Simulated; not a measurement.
The numbers below are computed, except where a source is named.
Lv I, 116 electrons, occupied as [Rn] 5f14 6d10 7s2 7p4 (a chosen configuration; the ground configuration is not known).

Code: a radial shooting solver on a logarithmic mesh with Libxc functionals. Model: scalar-relativistic Kohn-Sham, r2SCAN, spin-unpolarised, spherical densities, finite nucleus; meta-GGA in the generalised Kohn-Sham scheme; Fermi nuclear charge, rms radius 6.12 fm (estimated from 0.836 A^(1/3) + 0.57 fm).

Energy parts (hartree):
| part | energy |
|---|---|
| total | -51652.0305 |
| kinetic | 70733.9253 |
| electron-nucleus | -139763.6151 |
| Hartree | 18107.4271 |
| exchange-correlation | -729.7679 |

Orbitals (lengths in bohr, moments of r in powers of bohr; r(90%) holds 90 % of the orbital's charge):
\begin{tabular}{lrrrr}
orbital & occ. & eigenvalue (hartree) & r(90%) & <r^2> \\ \hline
1s & 2 & -7798.371 & 0.0176 & 0.0001233 \\
2s & 2 & -1619.035 & 0.0611 & 0.001783 \\
2p & 6 & -1182.502 & 0.0654 & 0.001944 \\
3s & 2 & -438.8662 & 0.149 & 0.01171 \\
3p & 6 & -322.8143 & 0.168 & 0.01455 \\
3d & 10 & -257.5258 & 0.160 & 0.01255 \\
4s & 2 & -128.3448 & 0.307 & 0.05222 \\
4p & 6 & -90.81361 & 0.352 & 0.06784 \\
4d & 10 & -65.92061 & 0.372 & 0.07345 \\
4f & 14 & -43.55318 & 0.363 & 0.06586 \\
5s & 2 & -34.80365 & 0.594 & 0.2000 \\
5p & 6 & -22.28828 & 0.696 & 0.2727 \\
5d & 10 & -13.06838 & 0.794 & 0.3459 \\
5f & 14 & -4.69472 & 0.955 & 0.4731 \\
6s & 2 & -7.10957 & 1.18 & 0.7935 \\
6p & 6 & -3.54556 & 1.49 & 1.238 \\
6d & 10 & -0.99961 & 2.06 & 2.251 \\
7s & 2 & -0.81481 & 2.83 & 4.349 \\
7p & 4 & -0.19694 & 4.52 & 10.48 \\
\end{tabular}

The highest occupied level is 7p at -5.359 eV. The electron density at the nucleus is 5.914e+07 e/bohr^3 (large components only).

Cost: the run behind this took 0.17 s (wall time) on one thread (processor not recorded).
